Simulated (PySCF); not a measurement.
**Static response to an electric field**

Species: PtCpMe(PH3), C₆H₁₁PPt (singlet state).
Geometry (PBE0-D3(BJ)/def2-SVP, Å), atoms numbered from 1 in this order:
```xyz
19
C6H11PPt angstrom
Pt    -0.0823    0.1262   -0.3188
C     -0.8905    0.3326    1.9416
C      0.2585    1.1413    1.7515
C      1.3341    0.2600    1.4314
C      0.8707   -1.1024    1.6152
C     -0.4863   -1.0516    1.9264
H     -1.8887    0.6976    2.1825
H      0.3039    2.2282    1.7838
H      2.3687    0.5572    1.2591
H      1.4757   -1.9981    1.4835
H     -1.1477   -1.9056    2.0682
C      1.2928    0.0407   -1.8524
H      1.1372    0.8399   -2.5943
H      1.2583   -0.9311   -2.3720
H      2.2986    0.1671   -1.4248
P     -1.6693    0.1433   -1.8338
H     -2.6575    1.1669   -1.8158
H     -2.5575   -0.9635   -1.9506
H     -1.2813    0.2449   -3.1960
```

Level: B3LYP/def2-SVPD (PySCF), static field, nuclei fixed, core orbitals frozen in the response. The polarisability tensor in these axes (au):

```
x   132.24  -1.82  11.72
y    -1.82 107.17  -5.65
z    11.72  -5.65 168.61
```

Task: What are the eigenvalues, a third of the trace, and Δα (Δα² = ½Σ(αi − αj)² over the three pairs)?

Result: Principal values 106.63, 128.79 and 172.60 au; mean 136.01 au = 20.15 Å³ = 22.42 × 10⁻⁴⁰ C²·m²/J; Δα = 58.15 au (43 % of the mean).

Task: What is the dipole moment, and where does it point?

Result: (-1.94, 0.00, -1.33) D, 2.35 D in size, pointing from the negative to the positive side. Measured along this direction, the outermost atoms are H9 at the negative end and H17 and H18 at the positive end.

Task: Along which axes do the principal values lie, and how far do the nuclei extend along each?

Result: Largest value along (0.28, -0.09, 0.96), where the nuclei span 5.45 Å; middle along (0.96, -0.01, -0.28), 5.04 Å; least along (0.03, 1.00, 0.08), 4.20 Å. The response follows the extents in order.

Task: Rayleigh depolarisation ratio (linearly polarised light, static tensor)?

Result: ρ = 3Δα²/(45ᾱ² + 4Δα²) = 10144.2/(832401 + 13525.6) = 0.012.

Task: What would n − 1 = 2πNα be for an ideal gas of these molecules at 400 K and 1 atm, electronic part alone?

Result: N = p/kT = 1.8347 × 10¹⁹ cm⁻³, so n − 1 = 2π × N × 20.15 × 10⁻²⁴ cm³ = 2323 × 10⁻⁶ at long wavelengths, for an ideal gas.

Task: Sum over states: ᾱ = Σ f/ω², ω in Eh. What share falls to these 10 lowest TDDFT singlets (eV, f)? 2.89, 0.0008; 4.18, 0.0164; 4.24, 0.0108; 4.50, 0.0019; 4.63, 0.0108; 4.82, 0.0053; 4.92, 0.0119; 5.26, 0.2488; 5.29, 0.0008; 5.43, 0.0042.

Result: They add up to 8.98 au, 6.6 % of the 136.01 au; the largest single term is 6.66 au, from the state at 5.26 eV. Terms in order: 0.07, 0.69, 0.45, 0.07, 0.37, 0.17, 0.36, 6.66, 0.02, 0.11 au. Higher excitations give the rest. The strengths listed sum to 0.312.

Task: Find the Langevin capture rate constant for NO+ (29.998 u) meeting this molecule (309.025 u), k = 2.342 × 10⁻⁹ cm³/s × √(α in Å³ / reduced mass in u).

Result: The reduced mass is 27.34 u, so k = 2.01 × 10⁻⁹ cm³/s. The formula leaves out the permanent dipole, which adds to the capture rate.

Geometry: PBE0-D3(BJ)/def2-SVP; no solvent, vibrations or thermal averaging. Atoms past krypton carry effective core potentials; spin–orbit coupling is left out.

These values come from a run that also computed excited states. Time: 4.3 min of wall time (with the writing of density and orbital grids); peak memory 1.3 GiB. Hardware: one thread of an Intel Xeon at 2.50 GHz, shared host with 64 logical CPUs at a one-minute load of 63.
